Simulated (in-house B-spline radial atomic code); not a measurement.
Results of a calculation; reference values are marked as such.
C6 from the polarisability at imaginary frequency: Lv4+

B97-1 linear response of the closed shell [Rn] 5f14 6d10 7s2, from a B-spline radial code for spherical atoms; scalar-relativistic (spin-free one-electron X2C), finite nucleus, no spin-orbit coupling; shells from n = 5 respond.

The dispersion coefficient of two like species is C6 = (3/π) ∫ α(iu)² du from 0 to ∞.

```csv
u (hartree),α(iu) (bohr³)
0,7.291
0.335,6.71
0.783,5.186
1.34,3.681
2.24,2.281
3.35,1.427
5.03,0.8369
7.83,0.447
11.2,0.2595
16.8,0.134
28,0.0552
55.9,0.01567
```

(1) Fit one oscillator, α(iu) = α(0)/(1 + u²/ω²), through u = 2.24 and estimate C6.

(2) How does that compare with the full integral?

Answers

(1) From α(0)/α(iu) − 1 = 7.291/2.281 − 1 = 2.1964, ω = u/√2.1964 = 1.5114 hartree (41.1 eV). London's formula gives C6 = (3/4) α(0)² ω = 0.75 × 7.291² × 1.5114 = 60.26 hartree·bohr⁶, and the oscillator holds f = α(0) ω² = 16.66 electrons, of a sum of oscillator strengths of 58.0.

(2) The program's quadrature over all excitations gives C6 = 56.19, so the single oscillator is off by +7.3 %. At the last point the fit gives α = 0.00533 against 0.0157: higher excitations, and deeper shells where there are any, keep the true curve higher at large u.

The run behind this took 2.6 s of wall time on one thread of Intel Xeon 6975P-C (Granite Rapids). The host was shared, so the time is rough.
